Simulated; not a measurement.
Polarisabilities and homonuclear dispersion coefficients (atomic units). Method: scalar-relativistic Kohn-Sham, LDA (Slater exchange, Perdew-Wang correlation), spin-polarised, spherical densities, finite nucleus; open shells are filled with parallel spins first (spin-orbit coupling, left out, can overturn this in heavy ions); Fermi nuclear charge, rms radius of each element as measured or else 0.836 A^(1/3) + 0.57 fm; computed with a radial shooting solver on a logarithmic mesh with Libxc functionals. Response by self-consistent Sternheimer equations with the Hartree and adiabatic LDA kernel, the relativistic mass of each level held fixed and spin-orbit coupling left out. For heavy and open-shell atoms this level of theory can miss by tens of per cent. "Uncoupled" leaves out the induced potential. Quadrupole and octupole values are given only where no p, d or f shell is open.

species      configuration  alpha1 (bohr^3)  alpha1, uncoupled     C6  recommended alpha1
Cf+          [Rn] 5f10 7s1            49.11              84.43  438.5                   -
Mn3+              [Ar] 3d4            2.082              2.619  5.211                   -
P             [Ne] 3s2 3p3            27.95              41.92  208.3            25 +/- 1
Sn+      [Kr] 4d10 5s2 5p1            25.99              43.76  199.0                   -
Bh       [Rn] 5f14 6d5 7s2            51.93              108.3  663.9            38 +/- 4
Sb       [Kr] 4d10 5s2 5p3            47.31              72.06  519.0            43 +/- 2

Recommended values: Schwerdtfeger and Nagle, table of static dipole polarisabilities (2023 update), measured or computed.

Cost: 6 timed runs behind this took 0.37 to 4.8 s of wall time each (median 1.1 s), on one thread (processor not recorded).
